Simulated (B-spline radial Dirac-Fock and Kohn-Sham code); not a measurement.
## Pu: M4-N45N45 lines in intermediate coupling

System: neutral plutonium, [Rn] 5f6 6d1 7s1 (not the ground configuration).

Calculated with a radial finite-basis atomic code, using multi-electron Dirac-Fock with separately optimised hole states, Breit and Lamb-shift corrections added in first order. The two-hole levels come from diagonalising the Coulomb interaction among the jj configurations; intensities are independent-particle Coulomb rates. Kinetic energies are from the vacuum level. Correlation energy is missing from these numbers. Open outer shells are spectators and are not coupled to the holes.

```
kinetic energy (eV)  J  leading jj holes (weight)  leading LS term (weight)  intensity (%)
             2221.5  0                N4N4 (0.99)                ³P0 (0.51)            8.4
             2233.8  2                N4N4 (1.00)                ³F2 (0.62)           25.6
             2276.5  4                N4N5 (1.00)                ¹G4 (0.85)           28.9
             2277.4  1                N4N5 (1.00)                ³P1 (1.00)            8.9
             2279.5  2                N4N5 (1.00)                ³P2 (0.51)           13.2
             2284.3  3                N4N5 (1.00)                ³F3 (1.00)           14.4
             2316.5  0                N5N5 (0.99)                ¹S0 (0.51)            0.0
             2326.6  2                N5N5 (1.00)                ¹D2 (0.49)            0.4
             2331.0  4                N5N5 (1.00)                ³F4 (0.85)            0.1
```

The strongest line, by its leading LS label ¹G4, lies at 2276.5 eV. The mean weight of the leading component is 1.00 in jj and 0.70 in LS coupling, so jj labels describe these levels better.
